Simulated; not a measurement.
CHFOSi, SMILES `O=C[Si]F` (charge 0, multiplicity 3).

Cartesian coordinates (Å):
SMILES: O=C[Si]F
```xyz
5

O     -0.8898     1.1699    -0.0914
C     -0.7207    -0.0204    -0.0030
Si     1.0392    -0.7895     0.0643
F      2.1028     0.4069    -0.0166
H     -1.5315    -0.7668     0.0467
```
Charge 0, spin multiplicity 3.

A triplet in a (2e,2o) active space is a single configuration with each active orbital singly occupied, so CASSCF here is equivalent to ROHF. Give the CASSCF energy and the corrected energy for frozen-core SC-NEVPT2@CASSCF(2e,2o)/cc-pVTZ // PBE0-D3(BJ)/def2-TZVP.


| Property | Result |
|---|---|
| CASSCF energy | -501.7270 Ha |
| corrected energy | -502.4402 Ha |
